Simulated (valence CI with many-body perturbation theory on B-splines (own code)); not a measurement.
# Th⁶⁶⁺: magnetic and hyperfine properties of the levels

Computed by configuration interaction combined with many-body perturbation theory (CI+MBPT): six valence electrons over a frozen Dirac-Fock core [Ar], radial functions for each j: 7 s, 7 p, 8 d, 6 f, 4 g, 1 h, with the one-electron correlation potential Σ1 (screened to all orders), the two-electron term Σ2, the three-electron term Σ3, Breit, model QED; selected single and double excitations, second order for the rest, scaled by the run's own slope (own B-spline code, finite nucleus).

No measured spectrum was set against this ion. As an estimate, large intervals hold to a few tenths of a per cent, small ones and those within an open d or f shell to about a per cent. Core correlation moves these levels by up to 13000 cm⁻¹, and in measured spectra 5 to 20 % of such shifts remained as error; rates that hang on mixing are uncertain with them. Among the levels kept, up to 820 cm⁻¹ of a level comes from second order outside the variational space, and about a tenth of that is noise between levels of different J, which matters for small intervals. The list stops below the first excitations out of the core. Only levels of the ground parity were solved; by the run's estimate the other parity begins above the list, which can be wrong where configurations are misplaced.

A/g_I is the dipole constant over the nuclear g factor μ/I (μ in nuclear magnetons, uniformly magnetised nucleus), B/Q the quadrupole constant per barn. Both hold the static response of the core; the bare values leave it out. Large factors of s and p1/2 electrons are usually good to 5 to 10 %; those of open d and f shells near neutrality can be off by tens of per cent, and small factors of p3/2, d and f electrons come from cancelling terms and can be off by a factor of two or in sign, in half-filled shells by more. B is blank for J = 1/2, where it vanishes, and for nearly pure S terms. Energies count from the lowest level. Levels with J = 0 are left out.

Levels are named by their leading jj configuration (3d3/2^4 stands for four electrons in 3d with j = 3/2), which in mixed levels can hold well under half, so a name can repeat and another be missing. Letters in brackets count levels of one name in rising energy.

```tsv
Level	E (eV)	g	A/g_I (MHz)	A/g_I bare	B/Q (MHz/b)	B/Q bare
(3d3/2^4 3d5/2^2) J=4	0.00	1.206	76300	78000	134000	134000
(3d3/2^4 3d5/2^2) J=2	10.94	1.221	75200	77000	-87300	-87400
(3d3/2^3 3d5/2^3) J=3 [a]	169.38	1.299	47800	50000	-1390	-1630
(3d3/2^3 3d5/2^3) J=4 [a]	169.49	1.177	79200	80600	123000	124000
(3d3/2^3 3d5/2^3) J=1 [a]	176.17	1.209	83400	85200	-49000	-49000
(3d3/2^3 3d5/2^3) J=6	178.26	1.087	110000	112000	-145000	-146000
(3d3/2^3 3d5/2^3) J=5	178.91	1.120	97800	99000	72800	73300
(3d3/2^3 3d5/2^3) J=2 [a]	189.24	0.997	133000	134000	-97700	-97800
(3d3/2^3 3d5/2^3) J=3 [b]	191.05	1.063	117000	118000	7650	7260
(3d3/2^3 3d5/2^3) J=4 [b]	209.41	1.044	123000	124000	-126000	-127000
(3d3/2^3 3d5/2^3) J=1 [b]	211.51	1.269	39600	41500	99600	99800
(3d3/2^3 3d5/2^3) J=3 [c]	212.07	1.049	122000	123000	-160000	-160000
(3d3/2^3 3d5/2^3) J=2 [b]	212.14	1.109	102000	103000	195000	196000
```

Problem. Take the isotope of mass number 229, with I = 5/2, μ = 0.46 μN and Q = 3.11 b. What is the hyperfine structure of (3d3/2^3 3d5/2^3) J=4 [a]?

Solution. From the table A = 14600 MHz, B = 384000 MHz. Shifts from the centre of gravity in MHz: F = 3/2: 6070, F = 5/2: -70600, F = 7/2: -135000, F = 9/2: -143000, F = 11/2: -40100, F = 13/2: 242000.

The calculation behind this took 2.8 min on one thread of Intel Xeon at 2.3 GHz. The host was shared with other jobs, which can slow a run.
